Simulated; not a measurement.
All-electron atom: neutral francium in [Hg] 6p5.75 7s1.25 (fractional occupations, a model configuration). Calculated with a radial shooting solver on a logarithmic mesh with Libxc functionals: Dirac Kohn-Sham, LDA (Slater exchange, Perdew-Wang correlation), spin-unpolarised, spherical densities, point nucleus; open shells are shared between the two j in proportion to 2j + 1.

Spin-orbit splittings of the eigenvalues, e(l+1/2) - e(l-1/2), with zeta = 2 splitting/(2l+1) and mean radii in bohr:

shell  occ.  splitting (eV)  zeta (eV)  <r> j=l-1/2  <r> j=l+1/2
2p        6            2907       1938      0.05012      0.05968
3p        6           659.6      439.7       0.1507       0.1680
3d       10           137.5      55.00       0.1453       0.1505
4p        6           167.1      111.4       0.3496       0.3853
4d       10           31.08      12.43       0.3852       0.3962
4f       14           7.624      2.178       0.3945       0.4002
5p        6           36.08      24.05       0.7885       0.8720
5d       10           4.995      1.998        1.017        1.050
6p     5.75           4.708      3.139        2.039        2.334
6d        0          0.1139    0.04558        5.477        5.871
7p        0          0.2741     0.1828        7.111        8.038

Timing: the calculation behind this took 0.24 s of wall time on one thread (processor not recorded).
